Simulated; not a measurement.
**Nudged elastic band run: Zr₉BH₃S₁₈**

Input file:

```yaml
crystal:
  lattice:
    - [11.04, 0.0, 0.0]
    - [-5.52, 9.56092, 0.0]
    - [0.0, 0.0, 13.9]
  atoms:
    - { symbol: Zr, position: [0.018466, 0.01904162, 0.17306398] }
    - { symbol: S, position: [0.24168367, 0.13053798, 0.27336783] }
    - { symbol: S, position: [0.13427482, 0.23870859, 0.06821855] }
    - { symbol: Zr, position: [0.02151557, 0.35110101, 0.16090343] }
    - { symbol: S, position: [0.23714953, 0.46409667, 0.26884098] }
    - { symbol: S, position: [0.13176504, 0.57558585, 0.06359529] }
    - { symbol: Zr, position: [0.02162824, 0.69017876, 0.16073078] }
    - { symbol: S, position: [0.23698586, 0.79263249, 0.26865428] }
    - { symbol: S, position: [0.13417636, 0.91516639, 0.06799551] }
    - { symbol: Zr, position: [0.35350946, 0.01898816, 0.17330388] }
    - { symbol: S, position: [0.57941652, 0.13503482, 0.26901003] }
    - { symbol: S, position: [0.45765371, 0.23870697, 0.06850493] }
    - { symbol: Zr, position: [0.35345922, 0.35405473, 0.17365735] }
    - { symbol: S, position: [0.57970729, 0.46419746, 0.26899191] }
    - { symbol: S, position: [0.46317784, 0.57329257, 0.06864253] }
    - { symbol: Zr, position: [0.35289484, 0.68620479, 0.16808605] }
    - { symbol: S, position: [0.57511035, 0.79719334, 0.26897141] }
    - { symbol: S, position: [0.46343761, 0.90949172, 0.0686564] }
    - { symbol: Zr, position: [0.68625405, 0.01946717, 0.16856783] }
    - { symbol: S, position: [0.908876, 0.1352531, 0.26875966] }
    - { symbol: S, position: [0.79686439, 0.24104866, 0.06410283] }
    - { symbol: Zr, position: [0.68258571, 0.35113219, 0.16146962] }
    - { symbol: S, position: [0.90884402, 0.46423765, 0.26417233] }
    - { symbol: S, position: [0.79676295, 0.57529476, 0.06382254] }
    - { symbol: Zr, position: [0.68635026, 0.68627313, 0.1680911] }
    - { symbol: S, position: [0.90877031, 0.79293302, 0.26854784] }
    - { symbol: S, position: [0.79898783, 0.90939995, 0.06855771] }
    - { symbol: B, position: [-0.08502284, 0.46994981, 0.40425045] }
    - { symbol: H, position: [-0.14592822, 0.34660206, 0.42534218] }
    - { symbol: H, position: [0.04017468, 0.5332718, 0.41994716] }
    - { symbol: H, position: [-0.14640388, 0.53272408, 0.42300752] }
basis:
  ecutwfc: 420.0
kpoints:
  mp_grid: { grid: [2, 2, 1] }
hamiltonian:
  xc: lda
  pseudopotentials: { kind: paw, paw: { folder: soft_1 } }
scf:
  occupations: { method: gaussian, width: 0.05 }
  lower_state_search: "off"
neb:
  images: 5
  f_tol: 0.05
  initial_path: idpp
  max_iterations: 37
  optimiser: lbfgs
  spring: 1.0
  final_atoms:
    - { symbol: Zr, position: [0.00033866, 0.00019746, 0.15932042] }
    - { symbol: S, position: [0.21834683, 0.11451778, 0.27147612] }
    - { symbol: S, position: [0.1232303, 0.22331411, 0.05918115] }
    - { symbol: Zr, position: [0.00777527, 0.33064148, 0.15029366] }
    - { symbol: S, position: [0.22105284, 0.4417822, 0.26543238] }
    - { symbol: S, position: [0.10438584, 0.56566792, 0.07379303] }
    - { symbol: Zr, position: [-0.02073298, 0.66428109, 0.19797851] }
    - { symbol: S, position: [0.21291829, 0.74474802, 0.28841235] }
    - { symbol: S, position: [0.11305724, 0.87799873, 0.08318679] }
    - { symbol: Zr, position: [0.34352311, 0.02013655, 0.17534969] }
    - { symbol: S, position: [0.55565484, 0.11297075, 0.2826836] }
    - { symbol: S, position: [0.46354896, 0.2326509, 0.08211318] }
    - { symbol: Zr, position: [0.33686003, 0.33663452, 0.17206612] }
    - { symbol: S, position: [0.54395704, 0.45206325, 0.28325462] }
    - { symbol: S, position: [0.45135993, 0.55703954, 0.06856248] }
    - { symbol: Zr, position: [0.33098893, 0.66056051, 0.16229735] }
    - { symbol: S, position: [0.54977761, 0.77906156, 0.27249408] }
    - { symbol: S, position: [0.44043589, 0.89369321, 0.07858513] }
    - { symbol: Zr, position: [0.66974237, 0.00810652, 0.17751286] }
    - { symbol: S, position: [0.8987904, 0.11871072, 0.26428035] }
    - { symbol: S, position: [0.76950866, 0.23261503, 0.0797547] }
    - { symbol: Zr, position: [0.6876983, 0.36235096, 0.20095658] }
    - { symbol: S, position: [0.9237981, 0.42618723, 0.28537274] }
    - { symbol: S, position: [0.77761219, 0.55415561, 0.07710666] }
    - { symbol: Zr, position: [0.6663595, 0.67319294, 0.17743051] }
    - { symbol: S, position: [0.8837905, 0.80632398, 0.27823832] }
    - { symbol: S, position: [0.77006235, 0.88882162, 0.06926133] }
    - { symbol: B, position: [0.04347734, 0.60519058, 0.34966253] }
    - { symbol: H, position: [-0.2017197, 0.54758726, 0.25979052] }
    - { symbol: H, position: [0.05742037, 0.58615144, 0.43279354] }
    - { symbol: H, position: [-0.0369139, 0.65491487, 0.34632274] }
  order_check: true
```

Run as:

```bash
$ dft run input.yaml --threads 4 --pin off --max-ram 10240MiB --backend cpu --events-out ev --progress --plain --runs-dir out
```

Output, in part (warnings, iteration lines):

```
NEB end point (image 0): max|allowed force component| = 1.758e-2 eV/Å (the criterion of neb.relax_end_points is 1.000e-2)
NEB end point (image 6): max|allowed force component| = 1.959e-2 eV/Å (the criterion of neb.relax_end_points is 1.000e-2)
NEB iter   1: max|band force component| = 2.844e0 eV/Å  barrier→ = 3.2224 eV  barrier← = 2.8136 eV  Δτ_max = 0.0441 Å  (85 SCF iters)
NEB iter   2: max|band force component| = 2.085e0 eV/Å  barrier→ = 3.0671 eV  barrier← = 2.6582 eV  Δτ_max = 0.2000 Å  (39 SCF iters)
NEB iter   3: max|band force component| = 4.351e0 eV/Å  barrier→ = 2.6784 eV  barrier← = 2.2695 eV  Δτ_max = 0.0665 Å  (45 SCF iters)
NEB iter   4: max|band force component| = 1.385e0 eV/Å  barrier→ = 2.6233 eV  barrier← = 2.2145 eV  Δτ_max = 0.0548 Å  (35 SCF iters)
NEB iter   5: max|band force component| = 1.309e0 eV/Å  barrier→ = 2.5284 eV  barrier← = 2.1195 eV  Δτ_max = 0.2000 Å  (37 SCF iters)
NEB iter   6: max|band force component| = 2.754e0 eV/Å  barrier→ = 2.2253 eV  barrier← = 1.8165 eV  Δτ_max = 0.0426 Å  (42 SCF iters)
NEB iter   7: max|band force component| = 1.565e0 eV/Å  barrier→ = 2.1833 eV  barrier← = 1.7745 eV  Δτ_max = 0.1115 Å  (35 SCF iters)
NEB iter   8: max|band force component| = 3.551e0 eV/Å  barrier→ = 2.0018 eV  barrier← = 1.5929 eV  Δτ_max = 0.0539 Å  (40 SCF iters)
[... lines left out ...]
Error: NEB band did not converge after 37 iterations: max|band force component| = 3.87e-1 eV/Å (threshold 5.0e-2); raise `neb.max_iterations` in a new run, which can start from the last band evaluated (`neb.initial_path`, with `crystal.atoms` and `neb.final_atoms` set to its first and last images), …
```

The run ended unconverged. The band didn't meet its force threshold, so its energies are provisional: the largest band force was still 0.39 eV/Å, and over the last iterations the top stayed at 1.12 eV. Inner images lie below an end point, which means an intermediate or an end that isn't the lowest structure nearby. Limits of this set-up: slab without dipole correction, no dispersion correction for a molecule that may bind weakly, PAW files made for another functional, a typed lattice constant that wasn't relaxed here.

Final band (atoms are numbered from 1 in the order of the input):

| image | path coordinate (Å) | energy (eV) | B28–H29 (Å) | Zr7–B28 (Å) | Zr7–H29 (Å) |
| --- | --- | --- | --- | --- | --- |
| 0 | 0.00 | 0.00 | 1.22 | 3.99 | 4.93 |
| 1 | 1.15 | 0.04 | 1.23 | 3.71 | 4.71 |
| 2 | 2.55 | -0.31 | 1.21 | 2.87 | 3.80 |
| 3 | 3.90 | 1.04 | 1.45 | 3.01 | 3.66 |
| 4 | 5.47 | 1.07 | 3.23 | 3.00 | 4.14 |
| 5 | 6.75 | 1.12 | 2.92 | 2.50 | 2.99 |
| 6 | 7.95 | 0.41 | 2.75 | 2.42 | 1.95 |

Time of the run: 53 min on 4 threads of Arm Neoverse V1 (shared host), peak memory 6.5 GiB.
